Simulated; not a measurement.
The same molecule with X = B, Al, In. PBE0-D4/def2-TZVP geometries, multiplicity 1.

Elements past krypton have def2 core potentials.

| X | molecule | mean X–H bond length / Å | mean X–N bond length / Å | LUMO energy (B3LYP/def2-TZVPP) / eV | zero-point energy (PBE0-D4/def2-TZVP) / kJ/mol | LUMO energy (PBE0/def2-TZVPP) / eV |
| --- | --- | --- | --- | --- | --- | --- |
| Al | `O=C=[N][AlH2]` | 1.575 | 1.770 | -1.95 | 70.6 | -1.73 |
| In | `O=C=[N][InH2]` | 1.703 | 2.046 | -2.40 | 65.6 | -2.10 |

(1) Give the row for X = B, `BN=C=O`. (Best estimate.)

Answers

(1) Computed: 
```
X  molecule  mean X–H bond length / Å  mean X–N bond length / Å  LUMO energy (B3LYP/def2-TZVPP) / eV  zero-point energy (PBE0-D4/def2-TZVP) / kJ/mol  LUMO energy (PBE0/def2-TZVPP) / eV
B  `BN=C=O`                     1.194                     1.404                                -2.16                                            89.3                               -1.93
```

From B to In the mean X–H bond length rises at each step, by 0.509 Å in all; the mean X–N bond length rises at each step, by 0.642 Å in all; the LUMO energy (B3LYP/def2-TZVPP) isn't monotonic: highest at Al, lowest at In; the zero-point energy (PBE0-D4/def2-TZVP) falls at each step, by 23.7 kJ/mol in all; the LUMO energy (PBE0/def2-TZVPP) isn't monotonic: highest at Al, lowest at In. Bonds lengthen as the atom grows down the group.

B3LYP here is the variant with VWN-RPA as its local correlation; programs differ in this.

Positive LUMOs are unbound, so they and the gaps depend on the basis.

Wall-clock times of runs on species here (6 atoms): PBE0-D4/def2-TZVPP single point (3 runs), 0.8 to 1.4 s each; PBE0-D4/def2-TZVP relaxation (3 runs), 9 to 42 s each; PBE0-D4/def2-TZVP vibrational analysis (3 runs), 26 to 50 s each. They ran on 2 to 4 threads of AMD EPYC 7R13 or Intel Xeon 6975P-C. The hosts were shared, and the program was a development build.
